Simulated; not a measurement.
Reaction (ligand exchange at the Si–S bond): `O[SiH2]S[SiH2]Cl` + `BNC` → `BN(C)[SiH2]Cl` + `O[SiH2]S`

Calculated with an electronic-structure code (gas phase, PBE0-D4/def2-TZVP geometries, no zero-point term in ΔE). CCSD(T)/CBS adds triple-zeta CCSD(T) − MP2 to the extrapolated MP2 energy (def2 sets, frozen cores). Functionals use def2-TZVPP. B3LYP here is the variant with VWN-RPA as its local correlation; programs differ in this. Each species was taken in one conformer, which may not be the lowest.

(1) Is it downhill or uphill in electronic energy at CCSD(T)/CBS, and by how much? (Best estimate.)

(2) What do these levels give: r2SCAN-D4, ωB97X-V, B2PLYP, PBE, r2SCAN, B3LYP, MP2/def2-TZVPP, HF/def2-QZVPP, MP2/def2-QZVPP, SCS-MP2/def2-QZVPP, MP2/CBS(def2), CCSD/CBS(def2)? (Estimate.)

Largest T1 diagnostic among the species: 0.012.

Answers

(1) The calculation gave: Uphill: ΔE = +19.2 kJ/mol.

(2) The program gave: r2SCAN-D4 26.1, ωB97X-V 20.5, B2PLYP 18.0, PBE 29.9, r2SCAN 25.9, B3LYP 19.4, MP2/def2-TZVPP 17.6, HF/def2-QZVPP 9.8, MP2/def2-QZVPP 19.6, SCS-MP2/def2-QZVPP 16.4, MP2/CBS(def2) 21.7, CCSD/CBS(def2) 17.5 kJ/mol.

In def2-TZVPP, CCSD(T) changes the Hartree–Fock value by +4.1 kJ/mol (the triples alone add +1.7 kJ/mol) and MP2 changes it by +6.7 kJ/mol.

Wall times of runs on species here (7 to 12 atoms): PBE0-D4/def2-TZVPP single point (4 runs), 0.85 to 6.5 s each; PBE0-D4/def2-TZVP vibrational analysis (3 runs), 28 s to 3.1 min each. They ran on 2 to 4 threads of various AMD EPYC, Arm Neoverse and Intel Xeon processors. The hosts were shared, so the times are rough. The program was a development build.
